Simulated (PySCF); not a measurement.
C$_{2}$H$_{8}$AlN (SMILES C[CH2][AlH][NH2]), singlet, at a GFN2-xTB geometry (such geometries of metal compounds can be far from the true shape); PBE0/6-31G, IEF-PCM(water) (PySCF).

This input is right and runs as meant.

Input for PySCF:
```python
from pyscf import gto, scf, dft, solvent

mol = gto.Mole()
mol.atom = '''
    Al   -0.65561810    0.62379236    0.28047236
    H    -2.05406485    1.24855277    0.10760609
    C     0.28050885   -0.08036133   -1.34985206
    C     0.85264919   -1.49798897   -1.17385262
    H     1.10667603    0.57922373   -1.65652680
    H    -0.41356800   -0.08183353   -2.20421347
    H     0.05397944   -2.21607569   -0.99189897
    H     1.53218490   -1.53596801   -0.32307271
    H     1.40356078   -1.81798646   -2.05965156
    N    -0.03194867    0.57564758    1.94326840
    H    -0.52433137    0.96333919    2.74013049
    H     0.84329095    0.19201605    2.28083534
'''
mol.basis = '6-31g'
mol.verbose = 3
mol.build()

mf = dft.RKS(mol)
mf.xc = 'pbe0'
mf = mf.PCM()
mf.with_solvent.method = 'IEF-PCM'
mf.with_solvent.eps = 78.3553
mf.kernel()
```

It converges to -377.89398 Eh.

Edit:
```diff
 mf.with_solvent.method = 'IEF-PCM'
-mf.with_solvent.eps = 78.3553
+mf.with_solvent.eps = 'water'
 mf.kernel()
```

Q: Predict the outcome of the edited job.

A: Eps was given the solvent's name. The run stops with an error: `TypeError: unsupported operand type(s) for -: 'str' and 'float'`.

Edit:
```diff
 mf.xc = 'pbe0'
-mf = mf.PCM()
-mf.with_solvent.method = 'IEF-PCM'
-mf.with_solvent.eps = 78.3553
+mf.PCM()
 mf.kernel()
```

Q: What happens when this is run?

A: mf.PCM() returns a new object, which wasn't kept. The run ends without an error, but with the wrong result: -377.88729 Eh against -377.89398 Eh for the correct input (4.19 kcal/mol).

Edit:
```diff
 mf.with_solvent.method = 'IEF-PCM'
-mf.with_solvent.eps = 78.3553
+mf.with_solvent.eps = 1.78
 mf.kernel()
```

Q: What does the program do after this edit?

A: The optical dielectric constant of water was typed for the static one. The run ends without an error, but with the wrong result: -377.88945 Eh against -377.89398 Eh for the correct input (2.84 kcal/mol).
